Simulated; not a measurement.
Reaction (formal exchange of groups at the Si–C bond): `O[SiH](Cl)/C=C\[Si](O)(O)Cl` + `Cl[SiH2]Cl` → `O[Si](O)(Cl)[SiH](Cl)Cl` + `C=C[SiH](O)Cl`

Program: an electronic-structure code. Geometries: PBE0-D4/def2-TZVP. ΔE: electronic, gas phase. CCSD(T)/CBS adds triple-zeta CCSD(T) − MP2 to the extrapolated MP2 energy (def2 sets, frozen cores). Functionals use def2-TZVPP. B3LYP here is the variant with VWN-RPA as its local correlation; programs differ in this. One conformer a species, not always the lowest.

**Question.** Is it downhill or uphill in electronic energy at CCSD(T)/CBS, and by how much? (Estimate.)

**Answer.** The program gave: Uphill: ΔE = +25.5 kJ/mol.

**Question.** What do these levels give: PBE0, B3LYP, MP2/def2-TZVPP, CCSD(T)/def2-TZVPP, HF/def2-QZVPP, CCSD/CBS(def2)? (An estimate is asked.)

**Answer.** The program gave: PBE0 15.4, B3LYP 17.6, MP2/def2-TZVPP 32.4, CCSD(T)/def2-TZVPP 28.8, HF/def2-QZVPP 18.4, CCSD/CBS(def2) 23.5 kJ/mol.

Largest T1 diagnostic among the species: 0.011.

From PBE to PBE0 (25 % exact exchange), in def2-TZVPP and without D4, ΔE moves by +3.3 kJ/mol. In def2-TZVPP, CCSD(T) changes the Hartree–Fock value by +10.5 kJ/mol (the triples alone add +2.0 kJ/mol) and MP2 changes it by +14.0 kJ/mol. The D4 term adds +6.8 kJ/mol with B3LYP and +3.8 kJ/mol with PBE0; it sums over pairs of atoms, weighted by their polarisabilities, and B3LYP, whose exchange is more repulsive, gets the larger term.

Wall times of runs on species here (5 to 15 atoms): PBE0-D4/def2-TZVPP single point (4 runs), 2.1 to 13 s each on 2 to 4 threads, plus one NVIDIA H100 GPU for 2 of the runs; PBE0-D4/def2-TZVP vibrational analysis (3 runs), 25 s to 3.6 min each on 2 to 4 threads, plus one NVIDIA H100 GPU for one of the runs. The processor was AMD EPYC 7R13 (where recorded). Some hosts and some GPUs were shared, so the times are rough. The program was a development build.
